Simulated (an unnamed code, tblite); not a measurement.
Cost and result up the ladder for C₆H₉Br₃MnN₃⁻ (relaxed from a model of mer-[MnBr3(NCMe)3]-, whose bonding it doesn't keep) (22 atoms). The state is a sextet with charge -1. Geometry: PBE-D4/def2-SVP.

Cartesian coordinates in Å:
```
Mn 0.522 -1.475 -0.367
Br -1.614 -0.183 -0.543
Br 1.816 -1.388 1.700
Br 1.726 -1.315 -2.530
N -1.813 1.887 4.932
C -1.229 1.703 3.932
C -0.503 1.477 2.693
H -1.189 1.165 1.875
H 0.244 0.661 2.804
H 0.024 2.401 2.379
N -0.425 -3.571 -0.702
C -0.962 -3.383 -1.730
C -1.557 -3.009 -2.996
H -0.739 -2.584 -3.620
H -2.294 -2.202 -2.797
H -2.038 -3.869 -3.502
N 1.727 4.226 0.650
C 1.707 3.168 0.144
C 1.663 1.847 -0.461
H 0.617 1.564 -0.708
H 2.058 1.081 0.241
H 2.259 1.801 -1.394
```

The unnamed code on 2 threads of AMD EPYC 7R13 on a shared host and a share (18 GiB) of an NVIDIA H100 80GB HBM3; xTB runs through tblite on one thread. Times are rough, summed over both states, and most runs start from the orbitals of an earlier one. No level here is sound enough to serve as a yardstick. The other state is a quintet, and no other spin of it was run.

The xTB rows come from tblite. Single mean-field runs in def2-TZVP are fitted with def2-universal-jkfit. HOMO above LUMO, or a gap near zero within one spin, warns that the state may not be the lowest or that an electron is smeared out. In the sextet geometry the species has come apart into loosely held pieces. In the quintet geometry the species has come apart into loosely held pieces.

Run but left out: r2SCAN-D4/def2-TZVP, PBE0-D4/def2-TZVP, CAM-B3LYP-D4/def2-TZVP, ωB97X-V/def2-TZVP (neutral quintet: ⟨S²⟩ 6.43 to 6.56, where a pure state has 6.00).

Raw xTB energies of ions are shifted by several eV, and xTB has no spin-polarisation term.

| level | functions | wall time |
| --- | --- | --- |
| GFN2-xTB | 81 | – |
| GFN1-xTB | 90 | – |
| PBE-D4/def2-TZVP | 522 | 26 s |
| LDA (SPW92)/def2-TZVP | 522 | 35 s |

Estimate what each level gives for the vertical IE (eV).


| level | vertical IE (eV) | remarks |
| --- | --- | --- |
| GFN2-xTB | 8.79 | – |
| GFN1-xTB | 7.78 | – |
| PBE-D4/def2-TZVP | 4.65 | spin-contaminated (⟨S²⟩ 6.28) (quintet) |
| LDA (SPW92)/def2-TZVP | 4.84 | gap within one spin near zero (quintet), spin-contaminated (⟨S²⟩ 6.25) (quintet) |
